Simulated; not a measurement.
A set of 12 reactions (substitution), with CCSD(T)/CBS values in kJ/mol:

```tsv
reaction	ΔE
`CCF` + `[CH3][Mg][OH]` → `C[O][Mg][CH3]` + `CF`	74.4
`CC[O][InH2]` + `OB(F)O[SiH3]` → `COB(F)O[SiH3]` + `C[O][InH2]`	65.6
`CCOB(C)F` + `O[SiH](Cl)Cl` → `CO[SiH](Cl)Cl` + `CCOBF`	103.8
`CC(=S)[SiH2]O` + `O[SiH2]O` → `CC(=S)O[SiH2]O` + `O[SiH3]`	48.8
`CB1O[SiH]1N` + `[Cl][SnH2][SeH]` → `C[Se][SnH2][Cl]` + `N[SiH]1BO1`	60.7
`CC1(C)CO1` + `[OH][In]([F])[F]` → `C[O][In]([F])[F]` + `CC1CO1`	84.3
`C=C(Cl)C(C)=O` + `OB(F)F` → `CC(=O)OB(F)F` + `C=CCl`	4.7
`O=C/N=C\[SiH3]` + `C#CO` → `C#COC=O` + `N=C[SiH3]`	-2.3
`CC(=O)[O][SnH3]` + `NCN` → `CNCN` + `O=C[O][SnH3]`	58.7
`BC(C)Br` + HCl → `BC(C)Cl` + HBr	21.7
`[CH3][Ga]([CH3])[CH]=O` + `[F][SnH]([SH])[Cl]` → `C[S][SnH]([F])[Cl]` + `[CH3][GaH][CH]=O`	47.3
`CC(O)(F)C=N` + H₂Se → `CC(O)(F)[SeH]` + `C=N`	32.1
```

Computed with an electronic-structure code on PBE0-D4/def2-TZVP structures; ΔE is electronic, products minus reactants. CCSD(T)/CBS adds triple-zeta CCSD(T) − MP2 to the extrapolated MP2 energy (def2 sets, frozen cores). This one scheme is used for every species. Functionals use def2-TZVPP. B3LYP here is the variant with VWN-RPA as its local correlation; programs differ in this. Elements past krypton have def2 core potentials. For Br, Ga, In, Mg, Se, Sn outer-core shells are correlated without core-valence functions, which leaves a few kJ/mol of doubt a bond. Scalar relativity is left out up to krypton. Each species was taken in one conformer, which may not be the lowest. Close contacts that the SMILES don't draw, and that count in the energies: Sn···O 2.65 Å in `CC(=O)[O][SnH3]`; Br···B 2.28 Å in `BC(C)Br`; Cl···B 2.13 Å in `BC(C)Cl`.

Task: Give the mean, mean absolute and largest difference (level minus CCSD(T)/CBS, kJ/mol) for: r2SCAN-D4, B3LYP-D4, ωB97X-V, ωB97M-V, B2PLYP, r2SCAN, PBE0, B3LYP, HF/def2-TZVPP, MP2/def2-TZVPP, CCSD/def2-TZVPP, HF/CBS(def2), MP2/CBS(def2), CCSD/CBS(def2). (Best estimate.)

Result: the program gave:
```csv
level,mean,mean absolute,largest
r2SCAN-D4,-1.9,4.1,-11.1
B3LYP-D4,-5.6,6.1,-11.9
ωB97X-V,-4.4,5.5,-13.7
ωB97M-V,-2.0,3.3,-8.5
B2PLYP,-3.9,4.4,-8.5
r2SCAN,-2.0,4.2,-10.7
PBE0,-2.0,4.3,-8.7
B3LYP,-6.2,7.2,-14.0
HF/def2-TZVPP,-7.9,10.7,-25.5
MP2/def2-TZVPP,1.1,2.5,5.5
CCSD/def2-TZVPP,-1.5,3.1,-6.2
HF/CBS(def2),-8.3,11.1,-25.8
MP2/CBS(def2),2.4,3.3,7.2
CCSD/CBS(def2),-0.2,1.0,-3.3
```

The largest T1 diagnostic in the set is 0.018, for `[OH][In]([F])[F]` (customary mark 0.02).

CCSD(T)/CBS is a level of theory with its own doubt, and the functionals carry their triple-zeta basis error, so these figures describe this set and don't rank the functionals.

Wall times of runs on species here (2 to 14 atoms): PBE0-D4/def2-TZVPP single point (48 runs), 0.2 to 8.5 s each on 2 to 4 threads, plus one NVIDIA H100 GPU for 2 of the runs; wB97X-V/def2-TZVPP single point (48 runs), 0.6 to 18 s each on 2 to 4 threads, plus one NVIDIA H100 GPU for 2 of the runs; wB97M-V/def2-TZVPP single point (48 runs), 0.8 to 25 s each on 2 to 4 threads, plus one NVIDIA H100 GPU for 2 of the runs; PBE0-D4/def2-TZVP vibrational analysis (37 runs), 1.5 s to 5.3 min each on 2 to 4 threads. They ran on various AMD EPYC, Arm Neoverse and Intel Xeon processors (where recorded). Some hosts and some GPUs were shared with other jobs. The program was a development build.
